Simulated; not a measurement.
Born–Oppenheimer molecular dynamics of H₆N₂OSi (10 atoms, charge 0, multiplicity 1). It starts at the highest image of a converged band. Of that band: Neighbouring images differ by up to 1.8 eV, so the band resolves the path poorly. A vibrational analysis at the climbing image gives one clearly imaginary mode, 1156i cm⁻¹: a first-order saddle point.

Computed with an electronic-structure code, UKS PBE-D4/def2-SVP.

```
ensemble                      : NVE (velocity Verlet)
time step                     : 0.5 fs
steps asked                   : 200
starting velocities drawn for : 300 K
seed                          : 11587
```

First frame:

```xyz
10
Properties=species:S:1:pos:R:3
Si -0.154 0.265 -0.253
H 0.608 -0.938 -1.491
O -0.562 1.028 -1.595
H 0.163 -0.164 -1.902
N 1.129 0.776 0.744
N -1.238 -0.682 0.655
H 1.418 0.324 1.613
H 1.840 1.404 0.368
H -2.097 -1.042 0.238
H -1.106 -0.972 1.623
```

Q: How far do the bonds stretch over the last three quarters of this one trajectory? (Pairs bonded in most of those frames.)

A: 
```csv
bond,mean (Å),spread (Å),shortest,longest
Si1–H2,1.553,0.125,1.35,1.72
Si1–O3,1.717,0.073,1.59,1.82
Si1–N5,1.794,0.075,1.63,1.89
Si1–N6,1.774,0.067,1.65,1.87
O3–H4,1.000,0.080,0.87,1.12
N5–H7,1.031,0.019,1.00,1.07
N5–H8,1.033,0.023,0.99,1.07
N6–H9,1.027,0.017,1.00,1.06
N6–H10,1.030,0.014,1.00,1.06
```

Mean temperature of the second half: 1149 K. The conserved energy stayed within 0.81 meV per atom of its start (net change 0.27 meV per atom), so the integration is sound. The kinetic energy rose, since the run started high on the potential surface and went downhill. A run of 0.1 ps of so small a system gives no equilibrium averages. The orbitals stay closed-shell, which can raise the energy where a bond breaks towards radicals; this wasn't checked here.

Time of the run: 4.6 min on 2 threads of Intel(R) Xeon(R) Platinum 8488C (Sapphire Rapids), on a shared host, peak memory 0.17 GiB.
